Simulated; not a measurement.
Th2+, 88 electrons, occupied as [Rn] 6d2 (not the ground configuration). Calculated with a radial shooting solver on a logarithmic mesh with Libxc functionals: scalar-relativistic Kohn-Sham, PBE, spin-unpolarised, spherical densities, point nucleus.

Unscreened Slater integrals over Kohn-Sham orbitals (hartree).

integral      value
F0(6d,6d)   0.32801
F2(6d,6d)   0.17575
F4(6d,6d)   0.11785
F0(6d,6p)   0.37989
F2(6d,6p)   0.18132
G1(6d,6p)   0.19438
G3(6d,6p)   0.12277
F0(6d,6s)   0.39583
G2(6d,6s)  0.095677
F0(6d,5d)   0.41941
F2(6d,5d)  0.093753
F4(6d,5d)  0.040222
G0(6d,5d)  0.017098
G2(6d,5d)  0.022380
G4(6d,5d)  0.019146
F0(6p,6p)   0.48299
F2(6p,6p)   0.26496
F0(6p,6s)   0.52494
G1(6p,6s)   0.32985
F0(6p,5d)   0.58751
F2(6p,5d)   0.19857
G1(6p,5d)  0.060784
G3(6p,5d)  0.057594
F0(6s,6s)   0.58624
F0(6s,5d)   0.68879
G2(6s,5d)   0.12281
F0(5d,5d)   0.96834
F2(5d,5d)   0.51408
F4(5d,5d)   0.34974

Derived for the open shells (J is the average intra-shell exchange parameter used in DFT+U). 6d: Racah B = F2/49 - 5 F4/441 = 0.002251 hartree, C = 35 F4/441 = 0.009353 hartree, C/B = 4.16, F4/F2 = 0.671, J = (F2 + F4)/14 = 0.02097 hartree.

Run time: the calculation behind this took 0.19 s of wall time on one thread (processor not recorded).
